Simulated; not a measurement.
Valence configurations of the protactinium ion Pa3+ (all share [Rn]). Calculated with a radial shooting solver on a logarithmic mesh with Libxc functionals: scalar-relativistic Kohn-Sham, r2SCAN, spin-polarised, spherical densities, finite nucleus; open shells are filled with parallel spins first (spin-orbit coupling, left out, can overturn this in heavy ions); meta-GGA in the generalised Kohn-Sham scheme; Fermi nuclear charge, rms radius 5.6995 fm. Energies are relative to 5f2; eigenvalues in eV for spin up.

| valence | E (eV) | moment (Bohr magnetons) | e(5f) | e(6d) | e(7p) | e(7s) |
|---|---|---|---|---|---|---|
| 5f2 | 0.000 | 2 | -24.380 | - | - | - |
| 5f1.5 6d0.5 | 1.554 | 2 | -25.992 | -22.602 | - | - |
| 5f1 6d1 | 3.455 | 2 | -27.612 | -23.498 | - | - |
| 5f1 7s1 | 4.732 | 2 | -29.427 | - | - | -23.695 |
| 5f1.5 7p0.5 | 4.971 | 2 | -27.467 | - | -16.857 | - |
| 6d2 | 8.401 | 2 | - | -25.203 | - | - |
| 5f1 7p1 | 10.745 | 2 | -30.576 | - | -18.163 | - |
| 7s2 | 13.579 | 0 | - | - | - | -24.905 |
| 7s1 7p1 | 18.850 | 2 | - | - | -19.705 | -26.340 |
| 7p2 | 25.290 | 2 | - | - | -20.279 | - |

NIST lists [Rn] 5f2 as the ground configuration; this level of theory agrees among the configurations tried. The energies are those of spherical high-spin densities, not of single terms.

Timing: 10 timed runs behind this needed 0.35 to 0.39 s of wall time each (median 0.37 s), on one thread (processor not recorded).
